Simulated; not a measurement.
Reactions of AlClH5NOSi (`[NH2][Al]([OH])[SiH2]Cl`).

Calculated with an electronic-structure code (gas phase, PBE0-D4/def2-TZVP geometries, no zero-point term in ΔE). CCSD(T)/CBS is the MP2 limit (def2-TZVPP, def2-QZVPP) plus CCSD(T) − MP2 in def2-TZVPP, frozen cores. This one scheme is used for every species. Functionals use def2-TZVPP. For Br outer-core shells are correlated without core-valence functions, which leaves a few kJ/mol of doubt a bond. Scalar relativity is left out up to krypton. One conformer a species, not always the lowest.

```csv
reaction,B2PLYP (eV),PBE-D4 (eV),MP2/CBS(def2) (eV),ωB97M-V (eV)
`[NH2][Al]([OH])[SiH2]Cl` + HCl → `[OH][Al]([Cl])[SiH2]Cl` + NH₃,-0.77,-0.78,-0.79,-0.77
`[NH2][Al]([OH])[SiH2]Cl` → `[NH2][AlH][OH]` + `[SiH]Cl`,1.98,2.14,2.20,1.95
`[NH2][Al]([OH])[SiH2]Cl` + HBr → `[NH2][Al]([OH])[Br]` + `[SiH3]Cl`,-1.63,-1.38,-1.73,-1.64
`[NH2][Al]([OH])[SiH2]Cl` + CH₃NH₂ → `C[NH][Al]([NH2])[OH]` + `[SiH3]Cl`,-0.78,-0.53,-0.83,-0.77
`[NH2][Al]([OH])[SiH2]Cl` + H₂S → `[NH2][Al]([OH])[SH]` + `[SiH3]Cl`,-1.09,-0.90,-1.17,-1.10
`[NH2][Al]([OH])[SiH2]Cl` + H–F → `[NH2][Al]([OH])[F]` + `[SiH3]Cl`,-1.91,-1.56,-1.87,-1.86
```

(1) Give the CCSD(T)/CBS values in the same order. (An estimate is asked.)

Largest T1 diagnostic: 0.013, for `[SiH]Cl`.

## Answers

(1) Computed: -0.77, 2.09, -1.61, -0.75, -1.07, -1.80 eV.

Wall-clock times of runs on species here (2 to 12 atoms): PBE-D4/def2-TZVPP single point (15 runs), 0.2 to 2.9 s each; PBE0-D4/def2-TZVP vibrational analysis (13 runs), 1.2 s to 2.7 min each. They ran on 2 to 4 threads of AMD EPYC 7R13 or Arm Neoverse V1 (where recorded). Some hosts were shared, and the program was a development build.
